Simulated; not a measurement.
**Ligand exchange: LiBr + GaH2(SH) → LiSH + GaH2Br**

Species: LiBr, singlet; GaH2(SH), singlet; LiSH `[Li][SH]`, singlet; GaH2Br `[GaH2][Br]`, singlet. The partners trade Br for SH: Li–Br and Ga–SH bonds give way to Li–SH and Ga–Br.

Shapes, held fixed at every level: PBE0-D4/def2-TZVP. Programs: an electronic-structure code. The zero-point and thermal change to 298 K, harmonic and unscaled (PBE0-D4/def2-TZVP), is -3.2 kJ/mol.

| level | kind | ΔH(298 K) (kJ/mol) | less CCSD(T)/def2-TZVPP | core time (sum over the molecules) |
| --- | --- | --- | --- | --- |
| HF/def2-TZVPP | Hartree–Fock | +59.6 | +2.4 | – |
| PBE-D4/def2-TZVPP | GGA | +57.8 | +0.6 | 6.9 s |
| BHLYP-D4/def2-TZVPP | global hybrid | +60.2 | +3.0 | 8 s |
| wB97X-V/def2-TZVPP | range-separated hybrid | +59.0 | +1.8 | 20 s |
| CCSD(T)/def2-SVP | coupled cluster or CI | +71.1 | +13.9 | 5.9 s |
| CCSD/def2-TZVPP | coupled cluster or CI | +57.0 | -0.2 | – |
| CCSD(T)/def2-TZVPP | coupled cluster or CI | +57.2 | 0.0 | 42 s |

The highest level, CCSD(T)/def2-TZVPP, gives ΔH(298 K) = +57.2 kJ/mol; the levels span +57.0 to +71.1. The column of differences is taken from that level and isn't an error. No measured value is set beside it here. Relativity is left out for Br, Ga. Outer-core shells of Br, Ga, Li are correlated in most correlated rows, in sets that cover them unevenly. Core time is wall time times threads, on shared x86 and Arm servers, and rough.

Time and hardware: 24 timed runs behind this (inputs of 2 to 5 atoms) took 0.25 to 30 s of wall time each (median 1.3 s), on 2 threads of AMD EPYC 7R13 (where recorded). For example: CCSD(T)/def2-SVP single point (4 runs), 0.25 to 1.6 s each; PBE0-D4/def2-TZVP vibrational analysis (4 runs), 4 to 30 s each. Each time covers all that its run computed. Some hosts were shared with other jobs. The program was a development build.
